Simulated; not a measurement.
`BN(B)C` and `BN(C)[SiH3]` differ in one atom or group.

PBE0-D4/def2-TZVP geometries, multiplicity 1.

| property | `BN(B)C` |
| --- | --- |
| HOMO energy (B3LYP/def2-TZVPP) / eV | -8.50 |
| HOMO–LUMO gap (PBE0/def2-TZVPP) / eV | 7.45 |
| ideal-gas entropy at 298 K and 1 bar (rigid rotor, harmonic PBE0-D4/def2-TZVP) / J/(mol·K) | 306 |
| HOMO–LUMO gap (ωB97M-V/def2-TZVPP) / eV | 11.70 |
| HOMO energy (PBE0/def2-TZVPP) / eV | -8.73 |
| zero-point energy (PBE0-D4/def2-TZVP) / kJ/mol | 230.8 |

Problem. Give the same properties after the change, and the shifts. (Estimate.)

Solution. The program gave:
| property | `BN(C)[SiH3]` | shift |
| --- | --- | --- |
| HOMO energy (B3LYP/def2-TZVPP) / eV | -7.79 | 0.71 |
| HOMO–LUMO gap (PBE0/def2-TZVPP) / eV | 7.88 | 0.43 |
| ideal-gas entropy at 298 K and 1 bar (rigid rotor, harmonic PBE0-D4/def2-TZVP) / J/(mol·K) | 322 | 16 |
| HOMO–LUMO gap (ωB97M-V/def2-TZVPP) / eV | 11.96 | 0.26 |
| HOMO energy (PBE0/def2-TZVPP) / eV | -8.02 | 0.71 |
| zero-point energy (PBE0-D4/def2-TZVP) / kJ/mol | 240.4 | 9.6 |

With PBE0 the HOMO rises by 0.71 eV and the LUMO rises by 1.15 eV, so the gap widens by about 0.44 eV. PBE moves the HOMO by 0.70 eV and ωB97M-V by 0.74 eV. The zero-point energy changes by 9.6 kJ/mol with +3 modes. Modes under 60 cm⁻¹, often nearly free rotors, make the harmonic entropy too high.

B3LYP here is the variant with VWN-RPA as its local correlation; programs differ in this.

Positive LUMOs are unbound, so they and the gaps depend on the basis.

Wall times of runs on species here (11 to 12 atoms): PBE0-D4/def2-TZVPP single point (2 runs), 2.2 to 4.9 s each; B97M-V/def2-TZVPP single point (2 runs), 7 to 18 s each; wB97M-V/def2-TZVPP single point (2 runs), 8 to 21 s each; PBE0-D4/def2-TZVP relaxation (2 runs), 39 to 52 s each; PBE0-D4/def2-TZVP vibrational analysis (2 runs), 1.9 to 3.8 min each. They ran on 2 threads of AMD EPYC 7R13 (where recorded). Some hosts were shared, so the times are rough. The program was a development build.
